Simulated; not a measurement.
`FC([SiH3])[O][GaH][Br]` + HCl → `[Cl][GaH][Br]` + `OC(F)[SiH3]` at 500 K and 1 bar (ligand exchange at a Ga–O bond).

Isolated molecules relaxed with PBE0-D4/def2-TZVP; ΔE leaves out vibrations. CCSD(T)/CBS is the MP2 limit (def2-TZVPP, def2-QZVPP) plus CCSD(T) − MP2 in def2-TZVPP, frozen cores. This one scheme is used for every species. For Br, Ga outer-core shells are correlated without core-valence functions, which leaves a few kJ/mol of doubt a bond. Scalar relativity is left out up to krypton. Each species was taken in one conformer, which may not be the lowest. Close contacts that the SMILES don't draw, and that count in the energies: Ga···F 2.17 Å in `FC([SiH3])[O][GaH][Br]`.

```tsv
species	CCSD(T)/CBS energy (Eh)	H − E (kJ/mol)	S (J/(mol·K))
`FC([SiH3])[O][GaH][Br]`	-5002.42243	206.4	499.1
HCl	-460.38127	32.5	201.9
`[Cl][GaH][Br]`	-4957.74201	52.1	352.6
`OC(F)[SiH3]`	-505.08050	194.4	366.3
```

H − E and S are ideal-gas, rigid-rotor, harmonic terms from PBE0-D4/def2-TZVP, for one conformer and one mirror image of each species. 1 Eh = 2625.50 kJ/mol, R = 8.31446 J/(mol·K).

Q: By hand: ΔE, ΔH, ΔS and ΔG.

A: ΔE = (-4957.74201) + (-505.08050) − (-5002.42243) − (-460.38127) = -0.01881 Eh = -49.4 kJ/mol. Δ(H − E) = 52.1 + 194.4 − 206.4 − 32.5 = 7.6, so ΔH = -41.8 kJ/mol. ΔS = 352.6 + 366.3 − 499.1 − 201.9 = 17.9 J/(mol·K). ΔG = -41.8 − 500 × (17.9)/1000 = -50.8 kJ/mol.

Q: By hand: the equilibrium constant, and the temperature at which ΔG would vanish if ΔH and ΔS stayed fixed.

A: log₁₀ K = −ΔG/(RT ln 10) = 5.3. ΔH and −TΔS have one sign here, so there is no such temperature.

ΔH outweighs TΔS. A doubt of 5 kJ/mol in ΔE shifts log₁₀ K by 0.5 here. Other conformers and mirror images would add mixing entropy, several J/(mol·K) or more a flexible species. Modes under 60 cm⁻¹, often nearly free rotors, make the harmonic entropy too high. These are equilibria of isolated gas molecules and say nothing of rates. Largest T1 diagnostic: 0.013 (customary marks: 0.02 for closed shells, 0.045 for open ones).

Wall-clock times of runs on species here (2 to 11 atoms): CCSD(T)/def2-QZVPP single point, 0.95 s on 2 threads; CCSD(T)/def2-TZVPP single point (4 runs), 0.25 s to 1.7 min each on 2 threads, plus one NVIDIA H100 GPU for one of the runs; MP2/def2-QZVPP single point (3 runs), 6.5 to 22 s each on 2 threads, plus one NVIDIA H100 GPU for one of the runs; PBE0-D4/def2-TZVP vibrational analysis (4 runs), 1.5 s to 2.2 min each on 2 threads, plus one NVIDIA H100 GPU for one of the runs. They ran on AMD EPYC 7R13 or Arm Neoverse V1 (where recorded). Some hosts and some GPUs were shared with other jobs. The program was a development build.
